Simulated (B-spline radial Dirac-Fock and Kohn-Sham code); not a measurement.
**Magnetic form factor of the 3d shell of Th⁶³⁺**

System: Th⁶³⁺, configuration [Ar] 3d9.

Method: Dirac-Fock orbitals of the configuration average with a finite nucleus. Computed with a radial B-spline solver. ⟨j_K⟩ is the integral of the 3d radial density with the spherical Bessel function j_K(4πsr), s = sin θ/λ.

```csv
s (Å⁻¹),⟨j0⟩,⟨j2⟩,⟨j4⟩
0,1.0000,0.0000,0.0000
0.05,0.9996,0.0002,0.0000
0.1,0.9984,0.0006,0.0000
0.15,0.9964,0.0014,0.0000
0.2,0.9936,0.0025,0.0000
0.25,0.9901,0.0040,0.0000
0.3,0.9858,0.0057,0.0000
0.35,0.9807,0.0077,0.0000
0.4,0.9748,0.0100,0.0000
0.45,0.9683,0.0126,0.0001
0.5,0.9610,0.0155,0.0001
0.6,0.9443,0.0220,0.0002
0.7,0.9249,0.0295,0.0004
0.8,0.9031,0.0379,0.0006
0.9,0.8790,0.0471,0.0010
1,0.8528,0.0569,0.0015
1.1,0.8248,0.0672,0.0021
1.2,0.7951,0.0779,0.0029
1.4,0.7319,0.1001,0.0051
1.6,0.6652,0.1224,0.0081
```

Radial moments of the shell: ⟨r²⟩ = 0.02162, ⟨r⁴⟩ = 0.0007898, ⟨r⁶⟩ = 4.375e-05 in powers of bohr.
